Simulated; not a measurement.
`C[SiH2][GeH3]` + `C1=CN1` → `[GeH3][N]1C=C1` + `C[SiH3]` at 600 K and 1 bar (cleavage of the Ge–Si bond).

Calculated with an electronic-structure code (gas phase, PBE0-D4/def2-TZVP geometries, no zero-point term in ΔE). CCSD(T)/CBS adds triple-zeta CCSD(T) − MP2 to the extrapolated MP2 energy (def2 sets, frozen cores). This one scheme is used for every species. For Ge outer-core shells are correlated without core-valence functions, which leaves a few kJ/mol of doubt a bond. Scalar relativity is left out up to krypton.

| species | CCSD(T)/CBS energy (Eh) | H − E (kJ/mol) | S (J/(mol·K)) |
| --- | --- | --- | --- |
| `C[SiH2][GeH3]` | -2408.05773 | 263.4 | 434.5 |
| `C1=CN1` | -132.46664 | 147.3 | 294.8 |
| `[GeH3][N]1C=C1` | -2209.77329 | 201.5 | 404.0 |
| `C[SiH3]` | -330.73916 | 199.7 | 315.0 |

H − E and S are ideal-gas, rigid-rotor, harmonic terms from PBE0-D4/def2-TZVP. 1 Eh = 2625.50 kJ/mol, R = 8.31446 J/(mol·K).

Question: By hand: ΔE, ΔH, ΔS and ΔG.

Answer: ΔE = (-2209.77329) + (-330.73916) − (-2408.05773) − (-132.46664) = 0.01192 Eh = 31.3 kJ/mol. Δ(H − E) = 201.5 + 199.7 − 263.4 − 147.3 = -9.5, so ΔH = 21.8 kJ/mol. ΔS = 404.0 + 315.0 − 434.5 − 294.8 = -10.3 J/(mol·K). ΔG = 21.8 − 600 × (-10.3)/1000 = 28.0 kJ/mol.

Question: By hand: the equilibrium constant, and the temperature at which ΔG would vanish if ΔH and ΔS stayed fixed.

Answer: log₁₀ K = −ΔG/(RT ln 10) = -2.4. ΔH and −TΔS have one sign here, so there is no such temperature.

The number of gas molecules stays the same, so ΔS is small and ΔH decides. A doubt of 5 kJ/mol in ΔE shifts log₁₀ K by 0.4 here. These are equilibria of isolated gas molecules and say nothing of rates. Largest T1 diagnostic: 0.013 (customary marks: 0.02 for closed shells, 0.045 for open ones).

Wall-clock times of runs on species here (6 to 11 atoms): PBE0-D4/def2-TZVP relaxation (4 runs), 2.9 to 22 s each; PBE0-D4/def2-TZVP vibrational analysis (4 runs), 18 s to 2.4 min each. They ran on 2 to 4 threads of Arm Neoverse V2. The hosts were shared with other jobs. The program was a development build.
